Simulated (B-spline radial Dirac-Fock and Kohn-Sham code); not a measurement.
No⁺: non-radiative channels of the 2p1/2 vacancy

System: nobelium as No⁺, configuration [Rn] 5f14 6d1 (an excited configuration).

Model: one-electron (LDA, Dirac) transition rates at Dirac-Fock energies. Program: a radial atomic solver. Kinetic energies are configuration averages from the vacuum level; the two-hole energies are estimated from single-hole states.

| transition | kinetic energy (eV) | width (meV) | share (%) |
| --- | --- | --- | --- |
| L2-L3M3 | 554.0 | 207 | 3.6 |
| L2-L3M4 | 1209.8 | 1260 | 21.9 |
| L2-L3M5 | 1510.6 | 268 | 4.6 |
| L2-L3N2 | 4437.2 | 277 | 4.8 |
| L2-L3N4 | 5191.5 | 266 | 4.6 |
| L2-M1M2 | 13230.2 | 174 | 3.0 |
| L2-M2M2 | 13649.0 | 170 | 3.0 |
| L2-M2M3 | 15198.0 | 374 | 6.5 |
| L2-M2M4 | 15879.1 | 157 | 2.7 |
| L2-M2M5 | 16153.9 | 211 | 3.6 |
| L2-M3M4 | 17404.8 | 173 | 3.0 |
| L2-M4M4 | 18073.1 | 114 | 2.0 |
| L2-M4M5 | 18359.5 | 452 | 7.8 |
| L2-M2N3 | 19487.0 | 100 | 1.7 |
| L2-M4N5 | 22093.5 | 110 | 1.9 |
| L2-M5N4 | 22303.7 | 80.7 | 1.4 |

Coster-Kronig rates are the weakest part of this model and often come out 1.5 to 2.5 times too large. The listed channels hold 76 % of the non-radiative rate. Summed by principal shells, of 5.78 eV in all: LMM 33.0 %, LLM 30.1 %, LMN 15.3 %, LLN 12.1 %, LMO 3.6 %, LLO 2.8 %.

Values without a named source are computed, but for edge energies of neutral atoms, which are taken from tables.
